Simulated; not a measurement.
Start from `CC[N](C)[Ti]([F])([F])[N](C)CC` and change one element to get `CC[N](C)[Hf]([F])([F])[N](C)CC`.

PBE0-D4/def2-TZVP geometries, multiplicity 1. Each molecule was computed in one conformer, which needn't be the lowest.

Elements past krypton have def2 core potentials. Scalar relativity is left out up to krypton.

```csv
property,`CC[N](C)[Ti]([F])([F])[N](C)CC`
LUMO energy (PBE/def2-TZVPP) / eV,-2.73
HOMO–LUMO gap (PBE/def2-TZVPP) / eV,2.27
HOMO energy (PBE0/def2-TZVPP) / eV,-6.23
HOMO–LUMO gap (PBE0/def2-TZVPP) / eV,4.60
LUMO energy (B3LYP/def2-TZVPP) / eV,-1.93
HOMO–LUMO gap (B3LYP/def2-TZVPP) / eV,4.12
```

(1) What does the change do to each property? (Best estimate.)

Results:

(1) The program gave:
```
                             property  `CC[N](C)[Hf]([F])([F])[N](C)CC`  shift
    LUMO energy (PBE/def2-TZVPP) / eV                             -0.71   2.02
  HOMO–LUMO gap (PBE/def2-TZVPP) / eV                              4.45   2.18
   HOMO energy (PBE0/def2-TZVPP) / eV                             -6.44  -0.21
 HOMO–LUMO gap (PBE0/def2-TZVPP) / eV                              6.61   2.01
  LUMO energy (B3LYP/def2-TZVPP) / eV                             -0.11   1.82
HOMO–LUMO gap (B3LYP/def2-TZVPP) / eV                              6.13   2.01
```

With PBE0 the HOMO falls by 0.21 eV and the LUMO rises by 1.80 eV, so the gap widens by about 2.01 eV. PBE moves the HOMO by -0.16 eV and ωB97M-V by -0.29 eV.

B3LYP here is the variant with VWN-RPA as its local correlation; programs differ in this.

Positive LUMOs are unbound, so they and the gaps depend on the basis.

Wall-clock times of runs on species here (27 atoms): PBE0-D4/def2-TZVPP single point (2 runs), 2.5 to 22 s each; B97M-V/def2-TZVPP single point (2 runs), 3.7 to 22 s each; wB97M-V/def2-TZVPP single point (2 runs), 5.5 to 24 s each; PBE0-D4/def2-TZVP relaxation (2 runs), 51 to 63 s each. They ran on one NVIDIA H100 GPU, with 11 threads of AMD EPYC 7R13. The hosts were shared with other jobs. The program was a development build.
